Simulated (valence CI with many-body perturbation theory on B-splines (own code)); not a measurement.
**Sn19+: what the settings do**

Computed by valence CI with perturbative core correlation (CI+MBPT): three valence electrons over a frozen Dirac-Fock core [Ar] 3d10, radial functions for each j: 6 s, 6 p, 5 d, 3 f, 1 g, with the one-electron correlation potential Σ1, the two-electron term Σ2, the three-electron term Σ3, Breit, model QED; selected CI, second order for the rest, scaled by the run's own slope (own B-spline code, finite nucleus).

No measured spectrum was set against this ion. As an estimate, levels hold to about 250 cm⁻¹ or 0.2 % of their energy and the worst to 1 %, as in measured heavy ions of charge 2 to 7; those with d or f electrons hold less well.

The reference run has the lowest level 4s2 4p 2P°_1/2 and an ionisation energy of 538.630 eV. Its largest variational space holds 3064 state functions.

Names give the largest LS component (configuration and term), which can be under half, so a name can repeat, a term be missing and a line seem to break the LS rules; names also repeat where a configuration has a term twice. Letters in brackets count levels of one name in rising energy.

Changed runs:
A. size limit of the variational space 10000 → 1500; second order for the rest on → off
B. Davidson tolerance 2e-05 → 0.0003; factor on the speed of light 1 → 10; QED terms on → off
C. highest l in the core sums 6 → 5
D. logarithmic knot step 0.27 → 0.8 (bad on purpose)

Excitation energies of the reference run in cm⁻¹, and shifts in cm⁻¹:

```csv
Level,Reference,A,B,C,D
4s2 4p 2P°_3/2,88427,+16,-87613,+8.1,+26
4s 4p2 4P_1/2,328857,-0.2,-56691,+50,-3560
4s 4p2 4P_3/2,382340,+13,-109896,+56,-3516
4s 4p2 4P_5/2,409849,+17,-136948,+56,-3515
4s 4p2 2D_3/2,461202,+22,-122093,+50,-3504
4s 4p2 2P_1/2,495064,+0.4,,+51,-3644
4s 4p2 2D_5/2,500092,+26,-160968,+57,-3456
4s 4p2 2S_1/2,583193,+0.4,,+59,-3593
4s 4p2 2P_3/2,591243,+33,-172410,+57,-3589
4s2 4d 2D_3/2,714613,+33,-98942,-61,-1905
4s2 4d 2D_5/2,729985,+31,-114157,-61,-1868
4p3 2P°_3/2 [a],820263,+18,,+94,-7098
Ionisation energy (eV),538.630,-4.4e-05,-12.365,+0.010,-0.095
```

A blank means that the level has no clear partner in that run.

Timing: 5 timed runs behind this needed 24 to 41 s of wall time each (median 37 s), on one thread of Arm Neoverse N1. The hosts were shared with other jobs, which can slow a run.
